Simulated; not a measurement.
A set of 12 reactions (ligand exchange), with CCSD(T)/CBS values in kJ/mol:

| reaction | ΔE |
| --- | --- |
| `C=C[SiH2][SiH](O)O` + `O[Si](O)(F)F` → `O[SiH](O)O[Si](O)(F)F` + `C=C[SiH3]` | -158.3 |
| `C=C[SiH2][AsH2]` + `O[SiH3]` → `C=C[SiH2]O[SiH3]` + `[AsH3]` | -79.0 |
| `BC(N)=O` + `N=C(O)[SiH3]` → `B/N=C(/O)[SiH3]` + `NC=O` | -94.7 |
| `C#CC[CH2][GeH3]` + `[OH][GeH3]` → `[GeH3][O][GeH3]` + `C#CCC` | -48.9 |
| `C[Si](C)(O)P` + HCl → `C[Si](C)(P)Cl` + H₂O | -17.4 |
| `O[SiH2]O[Si](O)(O)O` + H–F → `O[Si](O)(O)O[SiH2]F` + H₂O | -37.3 |
| `[BH2][Al]([NH2])[NH2]` + `N=C=N` → `BN=C=N` + `[NH2][AlH][NH2]` | -149.1 |
| `N[SiH2]S[SiH](N)Cl` + CH₃SH → `CS[SiH](N)Cl` + `N[SiH2]S` | 13.3 |
| `[F][Zn][Br]` + `OCO` → `OC[O][Zn][Br]` + H–F | 9.0 |
| `[CH3][Al]([F])[SiH2]F` + CH₃NH₂ → `C[NH][Al]([CH3])[F]` + `F[SiH3]` | -103.5 |
| `F[CH2][AlH][O][SiH3]` + HBr → `F[CH2][AlH][Br]` + `O[SiH3]` | -2.5 |
| `[SH][SnH2][SeH]` + H₂Se → `[SeH][SnH2][SeH]` + H₂S | -20.1 |

Gas-phase electronic energies from the program, PBE0-D4/def2-TZVP geometries. CBS: MP2 limit from def2 TZ/QZ plus the TZ coupled-cluster correction, frozen cores. This one scheme is used for every species. DFT in def2-TZVPP. B3LYP here is the variant with VWN-RPA as its local correlation; programs differ in this. Elements past krypton have def2 core potentials. For As, Br, Ge, Se, Sn outer-core shells are correlated without core-valence functions, which leaves a few kJ/mol of doubt a bond. Scalar relativity is left out up to krypton. Each species was taken in one conformer, which may not be the lowest. Close contacts that the SMILES don't draw, and that count in the energies: O···B 1.68 Å in `BC(N)=O`; Zn···O 2.23 Å in `OC[O][Zn][Br]`.

Task: Give the mean, mean absolute and largest difference (level minus CCSD(T)/CBS, kJ/mol) for: PBE-D4, r2SCAN-D4, B3LYP-D4, ωB97X-V, ωB97M-V, PBE, PBE0, B3LYP, CCSD/def2-TZVPP, HF/def2-QZVPP, SCS-MP2/def2-QZVPP, HF/CBS(def2), MP2/CBS(def2), CCSD/CBS(def2). (An estimate is asked.)

Result: Computed: 
```json
{"level": "PBE-D4", "mean": "5.9", "mean absolute": "8.7", "largest": "28.1"}
{"level": "r2SCAN-D4", "mean": "0.0", "mean absolute": "3.2", "largest": "-10.7"}
{"level": "B3LYP-D4", "mean": "-1.2", "mean absolute": "5.6", "largest": "-15.7"}
{"level": "ωB97X-V", "mean": "1.6", "mean absolute": "3.3", "largest": "7.2"}
{"level": "ωB97M-V", "mean": "0.1", "mean absolute": "2.9", "largest": "-6.8"}
{"level": "PBE", "mean": "5.9", "mean absolute": "9.2", "largest": "28.4"}
{"level": "PBE0", "mean": "3.5", "mean absolute": "6.5", "largest": "17.1"}
{"level": "B3LYP", "mean": "-1.3", "mean absolute": "7.4", "largest": "17.0"}
{"level": "CCSD/def2-TZVPP", "mean": "-0.1", "mean absolute": "3.0", "largest": "7.6"}
{"level": "HF/def2-QZVPP", "mean": "-8.7", "mean absolute": "14.5", "largest": "-29.7"}
{"level": "SCS-MP2/def2-QZVPP", "mean": "-3.0", "mean absolute": "4.7", "largest": "-10.2"}
{"level": "HF/CBS(def2)", "mean": "-8.8", "mean absolute": "14.7", "largest": "-30.1"}
{"level": "MP2/CBS(def2)", "mean": "-2.7", "mean absolute": "3.7", "largest": "-11.1"}
{"level": "CCSD/CBS(def2)", "mean": "-0.8", "mean absolute": "1.9", "largest": "-4.0"}
```

The largest T1 diagnostic in the set is 0.017, for `N=C=N` (customary mark 0.02).

CCSD(T)/CBS is a level of theory with its own doubt, and the functionals carry their triple-zeta basis error, so these figures describe this set and don't rank the functionals.

Wall-clock times of runs on species here (2 to 14 atoms): PBE-D4/def2-TZVPP single point (45 runs), 0.2 to 14 s each on 2 to 4 threads, plus one NVIDIA H100 GPU for 6 of the runs; r2SCAN-D4/def2-TZVPP single point (45 runs), 0.45 to 14 s each on 2 to 4 threads, plus one NVIDIA H100 GPU for 6 of the runs; B97M-V/def2-TZVPP single point (36 runs), 0.45 to 16 s each on 2 to 4 threads, plus one NVIDIA H100 GPU for one of the runs; CCSD(T)/def2-QZVPP single point (13 runs), 0.75 s to 8.8 min each on 2 to 4 threads, plus one NVIDIA H100 GPU for one of the runs; PBE0-D4/def2-TZVP relaxation (45 runs), 0.6 s to 3.6 min each on 2 to 4 threads, plus one NVIDIA H100 GPU for 6 of the runs; PBE0-D4/def2-TZVP vibrational analysis (35 runs), 0.8 s to 3.8 min each on 2 to 4 threads. They ran on various AMD EPYC, Arm Neoverse and Intel Xeon processors (where recorded). Some hosts and some GPUs were shared with other jobs. The program was a development build.
